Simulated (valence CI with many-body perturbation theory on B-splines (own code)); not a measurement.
Results of a calculation; reference values are marked as such.
**Sensitivity of CI+MBPT for V⁹⁺**

Method: relativistic CI+MBPT: four valence electrons over a frozen Dirac-Fock core [Ne], radial functions for each j: 6 s, 6 p, 5 d, 3 f, 1 g, with the one-electron correlation potential Σ1, the two-electron term Σ2, the three-electron term Σ3, Breit, model QED; selected CI, second order for the rest, scaled by the run's own slope (own B-spline code, finite nucleus).

No measured spectrum was set against this ion. As an estimate, levels of excited configurations hold to 0.05 to 0.15 % of their energy, terms of the ground configuration to about 0.5 %.

The reference run has the lowest level 3s²3p² ³P_0 and an ionisation energy of 229.525 eV. Its largest variational space holds 9979 state functions.

Names give the largest LS component (configuration and term), which can be under half, so a name can repeat, a term be missing and a line seem to break the LS rules; names also repeat where a configuration has a term twice.

Changed runs:
A. scale of Σ2 1 → 0
B. averaging of valence orbitals over low configurations on → off
C. factor on the speed of light 1 → 100; QED terms on → off
D. Davidson tolerance 2e-05 → 0.03 (bad on purpose)

Excitation energies of the reference run in cm⁻¹, and shifts in cm⁻¹:

```csv
Level,Reference,A,B,C,D
3s²3p² ³P_1,4180,-22,+0.4,-4179,+0.3
3s²3p² ³P_2,9435,-26,+0.7,-9434,-0.4
3s²3p² ¹D_2,32772,+200,-2.4,-8076,-1.0
3s²3p² ¹S_0,68225,+472,-4.6,-8655,-0.4
3s3p³ ⁵S°_2,161036,-1282,+3.9,-15655,-0.8
3s3p³ ³D°_1,220964,-459,+1.6,-14767,-0.1
3s3p³ ³D°_2,221061,-452,+1.6,-14865,-2.0
3s3p³ ³D°_3,222090,-459,+1.4,-15893,-2.0
3s3p³ ³P°_0,254131,+60,+0.1,-15994,-0.3
3s3p³ ³P°_1,254341,+57,+0.1,-16204,-0.4
3s3p³ ³P°_2,254522,+48,+0.3,-16385,-2.5
3s3p³ ¹D°_2,280032,+534,-1.5,-15021,-3.6
Ionisation energy (eV),229.525,+0.157,-0.00071,-0.403,+6.9e-05
```

Time and hardware: 5 timed runs behind this needed 13 to 16 s of wall time each (median 15 s), on one thread of Arm Neoverse V1. The hosts were shared with other jobs.
